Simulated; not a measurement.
Spin polarisation of the 5f4 shell in the uranium ion U2+. Start: [Rn] 5f(up 2, down 2); electrons of 5f are moved from spin down to spin up, other shells keep equal spins. Method: scalar-relativistic Kohn-Sham, SCAN, spin-polarised, spherical densities, finite nucleus; meta-GGA in the generalised Kohn-Sham scheme; Fermi nuclear charge, rms radius of each element as measured or else 0.836 A^(1/3) + 0.57 fm; computed with a radial shooting solver on a logarithmic mesh with Libxc functionals. Estimate the energy gained and the exchange splitting at a moment of 3 Bohr magnetons.

Answer. At moment 3 the spin-polarisation energy is -1.607 eV and the 5f exchange splitting 2.132 eV, that is 0.711 eV per Bohr magneton; E = -I m^2/4 would give I = 0.714 eV.

Run times: of two timed runs behind this, the shorter took 0.33 s of wall time and the longer 0.35 s, on one thread (processor not recorded).
